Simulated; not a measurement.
CH4Cl2OSTi (`C[O][Ti]([SH])([Cl])[Cl]`), relaxed with RKS PBE0-D4/def2-TZVP from a GFN2-xTB geometry. The force threshold is 0.005 eV/Å; the program also tests the step.

Charge 0, multiplicity 1.

Start:

```xyz
10

C     0.258    1.668   -1.082
O    -0.064    0.502   -0.410
Ti   -0.473   -0.869    0.408
S     1.416   -1.437    1.604
Cl   -2.020   -0.709    1.864
Cl   -0.940   -2.597   -0.748
H     0.203    2.520   -0.391
H     1.278    1.591   -1.483
H    -0.447    1.825   -1.912
H     0.788   -2.494    2.150
```

```tsv
step	energy (eV)	largest force (eV/Å)	largest move (Å)
1	-62132.9056	3.163	0.000
2	-62133.1757	1.003	0.134
3	-62133.1913	0.324	0.154
4	-62133.1992	0.121	0.059
5	-62133.1998	0.078	0.019
6	-62133.2016	0.033	0.039
7	-62133.2024	0.052	0.057
8	-62133.2027	0.036	0.015
9	-62133.2031	0.030	0.046
10 (rejected)	-62133.2028	0.110	0.083
11	-62133.2035	0.017	0.041
13 (rejected)	-62133.2033	0.086	0.006
15	-62133.2038	0.002	0.027
17	-62133.2045	0.041	0.013
19	-62133.2048	0.099	0.079
21	-62133.2056	0.005	0.017
23	-62133.2058	0.042	0.036
25	-62133.2060	0.007	0.026
27	-62133.2061	0.018	0.009
29	-62133.2061	0.004	0.004
30	-62133.2061	0.004	0.009
```

End:

```xyz
10

C     0.243    1.659   -1.095
O     0.047    0.501   -0.342
Ti   -0.426   -0.910    0.523
S     1.502   -1.601    1.508
Cl   -1.938   -0.431    2.044
Cl   -1.192   -2.453   -0.840
H    -0.368    2.469   -0.689
H     1.298    1.943   -1.051
H    -0.039    1.473   -2.135
H     0.872   -2.649    2.078
```

It took 100 s on 2 threads of an AMD EPYC 7R13 on a shared host and a share of an NVIDIA H100 80 GB, with 0.98 GiB of host memory at the peak.
